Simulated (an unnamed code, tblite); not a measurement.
Cost and result up the ladder for Hf(vinyl)4 (C8H12Hf) (21 atoms). Total charge 0; singlet. Geometry: PBE0-D4/def2-SVP.

Cartesian coordinates in Å:
```
Hf 0.0010 0.0022 -0.0012
C 1.7898 -1.2645 0.0968
C 2.3251 -1.0501 -1.1166
H 2.2660 -1.9993 0.7573
H 1.8901 -0.3159 -1.8237
H 3.2157 -1.5545 -1.5192
C 0.6849 2.0849 -0.0906
C 1.2406 2.2250 1.1245
H 0.6329 2.9614 -0.7476
H 1.3256 1.3729 1.8281
H 1.6572 3.1579 1.5319
C -1.2719 -0.3178 1.7572
C -1.4321 -1.6513 1.7221
H -1.6964 0.2389 2.6014
H -1.0297 -2.2648 0.8915
H -1.9602 -2.2504 2.4783
C -1.1994 -0.4918 -1.7703
C -2.1359 0.4706 -1.7264
H -1.1953 -1.1803 -2.6239
H -2.1922 1.1905 -0.8857
H -2.9159 0.6364 -2.4839
```

The unnamed code on 4 threads of Arm Neoverse V2 on a shared host; xTB runs through tblite. Times are rough, summed over both states, and most runs start from the orbitals of an earlier one. No level here is sound enough to serve as a yardstick. The other state is a doublet.

In the def2 sets Hf takes a core potential; there is no spin–orbit coupling. The xTB rows come from tblite. HOMO above LUMO, or a gap near zero within one spin, warns that the state may not be the lowest or that an electron is smeared out.

Raw xTB energies of ions are shifted by several eV.

```csv
level,functions,wall time
GFN2-xTB,53,-
GFN1-xTB,65,-
PBE-D4/def2-TZVP,360,22 s
r2SCAN-D4/def2-TZVP (with forces),360,55 s
```

Problem. Estimate what each level gives for the vertical IE (eV).

Solution. 
```
                            level  vertical IE (eV)                                     remarks
                         GFN2-xTB             11.38                                           –
                         GFN1-xTB             12.90                                           –
                 PBE-D4/def2-TZVP              8.47  gap within one spin near zero (+1 doublet)
r2SCAN-D4/def2-TZVP (with forces)              8.63  gap within one spin near zero (+1 doublet)
```
